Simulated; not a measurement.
Values are calculated unless marked as measured or tabulated.
Q: Ionisation ladder of einsteinium, from Es66+ to Es87+. Each ion is in the ground configuration listed by NIST, and IE = E(next ion) - E(this ion). Code: a radial shooting solver on a logarithmic mesh with Libxc functionals. Model: scalar-relativistic Kohn-Sham, BLYP, spin-polarised, spherical densities, finite nucleus; open shells are filled with parallel spins first (spin-orbit coupling, left out, can overturn this in heavy ions); Fermi nuclear charge, rms radius 5.85 fm (estimated from 0.836 A^(1/3) + 0.57 fm).

species      configuration  IE, Delta-SCF (eV)  <r> HOMO (bohr)
Es66+    [Ar] 3d10 4s2 4p3              4841.5            0.272
Es67+    [Ar] 3d10 4s2 4p2              4924.2            0.271
Es68+    [Ar] 3d10 4s2 4p1              5005.7            0.270
Es69+        [Ar] 3d10 4s2              5625.5            0.255
Es70+        [Ar] 3d10 4s1              5721.0            0.254
Es71+            [Ar] 3d10              9074.9            0.122
Es72+             [Ar] 3d9                   ?            0.121
Es73+             [Ar] 3d8              9448.2            0.121
Es74+             [Ar] 3d7              9635.9            0.120
Es75+             [Ar] 3d6              9824.0            0.119
Es76+             [Ar] 3d5             10065.9            0.119
Es77+             [Ar] 3d4             10260.4            0.118
Es78+             [Ar] 3d3             10455.7            0.117
Es79+             [Ar] 3d2             10651.5            0.117
Es80+             [Ar] 3d1             10847.7            0.116
Es81+                 [Ar]                   ?            0.129
Es82+         [Ne] 3s2 3p5                   ?            0.128
Es83+         [Ne] 3s2 3p4             12301.6            0.128
Es84+         [Ne] 3s2 3p3                   ?            0.127
Es85+         [Ne] 3s2 3p2             12704.4            0.127
Es86+         [Ne] 3s2 3p1             12878.7            0.127
Es87+             [Ne] 3s2             14517.1            0.123

Estimate the withheld Delta-SCF values.

A: Es72+: 9261.1 eV (NIST 9140); Es81+: 11956.3 eV (NIST 11570); Es82+: 12130.3 eV (NIST 11740); Es84+: 12526.9 eV (NIST 12110).

Time and hardware: 23 timed runs behind this needed 0.13 to 0.25 s of wall time each (median 0.18 s), on one thread (processor not recorded).
